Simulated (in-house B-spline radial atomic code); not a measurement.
Orbital energies and mean radii along the 99-electron series, configuration [Rn] 5f13. The effective charge is n√(-2ε), a non-relativistic measure. Computed with a radial B-spline atomic code at the basis-set limit: Dirac-Hartree-Fock, average of the configuration, finite nuclei.

```
 ion    Z  energy of 5f5/2 (Eh)  mean radius of 5f5/2 (bohr)  energy of 5d5/2 (Eh)  mean radius of 5d5/2 (bohr)  energy of 5p3/2 (Eh)  mean radius of 5p3/2 (bohr)  energy of 6s1/2 (Eh)  mean radius of 6s1/2 (bohr)  effective charge of 5f5/2
Md2+  101               -1.0681                         1.04               -6.3107                      0.74687               -11.615                      0.65657                -3.242                       1.2519                     7.3079
No3+  102               -1.7122                      0.97936               -7.1458                      0.73157               -12.612                      0.64513               -3.9062                       1.2126                     9.2525
Lr4+  103                     ?                            ?                     ?                            ?                     ?                            ?                     ?                            ?                          ?
Rf5+  104                     ?                            ?                     ?                            ?                     ?                            ?                     ?                            ?                          ?
Db6+  105               -4.0486                      0.85128               -10.072                      0.68755               -16.057                      0.61225               -6.2522                       1.1024                     14.228
Sg7+  106               -4.9444                      0.81891               -11.167                      0.67372               -17.335                      0.60181               -7.1373                       1.0691                     15.723
Bh8+  107               -5.8936                      0.78986               -12.316                      0.66034               -18.671                      0.59165               -8.0709                       1.0377                     17.166
Hs9+  108               -6.8945                      0.76353               -13.516                      0.64742               -20.063                      0.58175                -9.052                       1.0078                     18.567
```

(1) Fill in the row of Lr4+.

(2) Fill in the row of Rf5+.

(3) How does the screening of 5f5/2 change?

## Answers

(1) energy of 5f5/2 (Eh): -2.4284; mean radius of 5f5/2 (bohr): 0.92984; energy of 5d5/2 (Eh): -8.0567; mean radius of 5d5/2 (bohr): 0.71652; energy of 5p3/2 (Eh): -13.691; mean radius of 5p3/2 (bohr): 0.63392; energy of 6s1/2 (Eh): -4.6334; mean radius of 6s1/2 (bohr): 1.1743; effective charge of 5f5/2: 11.019.

(2) energy of 5f5/2 (Eh): -3.2089; mean radius of 5f5/2 (bohr): 0.88783; energy of 5d5/2 (Eh): -9.0341; mean radius of 5d5/2 (bohr): 0.70183; energy of 5p3/2 (Eh): -14.841; mean radius of 5p3/2 (bohr): 0.62295; energy of 6s1/2 (Eh): -5.4167; mean radius of 6s1/2 (bohr): 1.1374; effective charge of 5f5/2: 12.667.

(3) Z less the effective charge goes from 93.69 at Z = 101 to 89.43 at Z = 108.

Run times: 8 timed runs behind this took 1.4 to 2.3 s of wall time each (median 1.8 s), on one thread (processor not recorded).
